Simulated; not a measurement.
input.yaml

```yaml
crystal:
  periodic: [false, false, false]
  atoms:
    - { symbol: C, position_ang: [-1.13393, 0.700517, -0.305026] }
    - { symbol: Cd, position_ang: [0.530378, -0.4379, 0.251685] }
    - { symbol: O, position_ang: [2.035463, -1.573892, 0.859709] }
    - { symbol: H, position_ang: [-1.960039, 0.052126, -0.590034] }
    - { symbol: H, position_ang: [-0.88869, 1.339187, -1.151387] }
    - { symbol: H, position_ang: [-1.457199, 1.330799, 0.520979] }
    - { symbol: H, position_ang: [2.874028, -1.410847, 0.414073] }
basis:
  gaussian: { orbitals: def2-mTZVP }
hamiltonian:
  xc: cam_b3lyp
  dispersion: d4
neb:
  order_check: false
  images: 7
  f_tol: 0.03
  max_iterations: 60
  final_atoms:
    - { symbol: C, position_ang: [-1.13705043, 0.698432, -0.30133473] }
    - { symbol: Cd, position_ang: [0.65363498, -0.32767876, 0.0464365] }
    - { symbol: O, position_ang: [2.390507, -1.25506227, 0.26857112] }
    - { symbol: H, position_ang: [-1.94383786, -0.0036509, -0.50177288] }
    - { symbol: H, position_ang: [-1.03498263, 1.3615989, -1.15811788] }
    - { symbol: H, position_ang: [-1.40543437, 1.29598631, 0.56758925] }
    - { symbol: H, position_ang: [2.47717431, -1.76963528, 1.07862761] }
  initial_path:
    images:
      - { positions_ang: [[-1.13393, 0.700517, -0.305026], [0.530378, -0.4379, 0.251685], [2.035463, -1.573892, 0.859709], [-1.960039, 0.052126, -0.590034], [-0.88869, 1.339187, -1.151387], [-1.457199, 1.330799, 0.520979], [2.874028, -1.410847, 0.414073]] }
      - { positions_ang: [[-1.10812819, 0.69271142, -0.31261943], [0.60569132, -0.41830737, 0.019705], [1.97441133, -1.56958464, 0.78409265], [-1.9231373, 0.01730491, -0.51239943], [-0.98931324, 1.35636619, -1.13505092], [-1.32477959, 1.28633542, 0.54963844], [2.76526668, -1.36483593, 0.60663269]] }
      - { positions_ang: [[-1.08232638, 0.68490584, -0.32021285], [0.68100463, -0.39871474, -0.212275], [1.91335966, -1.56527729, 0.7084763], [-1.88623561, -0.01751619, -0.43476486], [-1.08993649, 1.37354539, -1.11871483], [-1.19236017, 1.24187184, 0.57829787], [2.65650535, -1.31882486, 0.79919238]] }
      - { positions_ang: [[-1.05652457, 0.67710027, -0.32780628], [0.75631795, -0.3791221, -0.444255], [1.85230798, -1.56096993, 0.63285995], [-1.84933391, -0.05233728, -0.35713029], [-1.19055973, 1.39072458, -1.10237875], [-1.05994076, 1.19740826, 0.60695731], [2.54774403, -1.27281379, 0.99175207]] }
      - { positions_ang: [[-1.03072276, 0.66929469, -0.33539971], [0.83163127, -0.35952947, -0.67623501], [1.79125631, -1.55666258, 0.5572436], [-1.81243222, -0.08715837, -0.27949573], [-1.29118297, 1.40790377, -1.08604266], [-0.92752134, 1.15294468, 0.63561674], [2.4389827, -1.22680272, 1.18431176]] }
      - { positions_ang: [[-1.05730468, 0.67657902, -0.32688346], [0.7871322, -0.35156679, -0.49556713], [1.94106899, -1.4812625, 0.48507548], [-1.84528363, -0.06628151, -0.33506501], [-1.22713288, 1.39632756, -1.10406147], [-1.0469996, 1.18870509, 0.61860987], [2.44853061, -1.36251086, 1.15789072]] }
      - { positions_ang: [[-1.08388659, 0.68386334, -0.31836722], [0.74263312, -0.34360411, -0.31489925], [2.09088166, -1.40586242, 0.41290736], [-1.87813504, -0.04540464, -0.3906343], [-1.1630828, 1.38475134, -1.12208027], [-1.16647786, 1.2244655, 0.601603], [2.45807851, -1.498219, 1.13146968]] }
      - { positions_ang: [[-1.11046851, 0.69114767, -0.30985097], [0.69813405, -0.33564144, -0.13423137], [2.24069433, -1.33046235, 0.34073924], [-1.91098645, -0.02452777, -0.44620359], [-1.09903271, 1.37317512, -1.14009907], [-1.28595611, 1.2602259, 0.58459612], [2.46762641, -1.63392714, 1.10504865]] }
      - { positions_ang: [[-1.13705043, 0.698432, -0.30133473], [0.65363498, -0.32767876, 0.0464365], [2.390507, -1.25506227, 0.26857112], [-1.94383786, -0.0036509, -0.50177288], [-1.03498263, 1.3615989, -1.15811788], [-1.40543437, 1.29598631, 0.56758925], [2.47717431, -1.76963528, 1.07862761]] }
```

Command:

```bash
$ dft run input.yaml --threads 2 --pin off --max-ram 3072MiB --backend cpu --events-out ev --progress --plain --runs-dir out
```

Hardware: 2 threads of Arm Neoverse V2 (shared host).

Task: Roughly how long does this run take, and how much memory?

Result: 5.4 min, with a peak of 0.2 GiB, for 23 band iterations.
